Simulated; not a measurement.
Values are calculated unless marked as measured or tabulated.
The protactinium ion Pa0.5+, 90.5 electrons, occupied as [Rn] 5f(up 1, down 1) 6d(up 0.5, down 0.5) 7s(up 1, down 0.5) (fractional occupations, a model configuration). Level of theory: scalar-relativistic Kohn-Sham, PBE, spin-polarised, spherical densities, finite nucleus; Fermi nuclear charge, rms radius 5.6995 fm (a radial shooting solver on a logarithmic mesh with Libxc functionals).

Unscreened Slater integrals over Kohn-Sham orbitals (hartree). They are taken over the spin-up orbitals.

\begin{tabular}{lr}
integral & value \\ \hline
F0(6d,6d) & 0.28692 \\
F2(6d,6d) & 0.14797 \\
F4(6d,6d) & 0.096958 \\
F0(6d,5f) & 0.35343 \\
F2(6d,5f) & 0.12247 \\
F4(6d,5f) & 0.067612 \\
G1(6d,5f) & 0.090467 \\
G3(6d,5f) & 0.062290 \\
G5(6d,5f) & 0.045454 \\
F0(6d,7s) & 0.24846 \\
G2(6d,7s) & 0.099324 \\
F0(5f,5f) & 0.57862 \\
F2(5f,5f) & 0.27776 \\
F4(5f,5f) & 0.17784 \\
F6(5f,5f) & 0.12928 \\
F0(5f,7s) & 0.28234 \\
G3(5f,7s) & 0.024481 \\
F0(7s,7s) & 0.22713 \\
\end{tabular}

Derived for the open shells (J is the average intra-shell exchange parameter used in DFT+U). 5f: F4/F2 = 0.640, F6/F2 = 0.465, J = (286 F2 + 195 F4 + 250 F6)/6435 = 0.02276 hartree. 6d: Racah B = F2/49 - 5 F4/441 = 0.001920 hartree, C = 35 F4/441 = 0.007695 hartree, C/B = 4.01, F4/F2 = 0.655, J = (F2 + F4)/14 = 0.01749 hartree.

The run behind this took 0.41 s of wall time on one thread (processor not recorded).
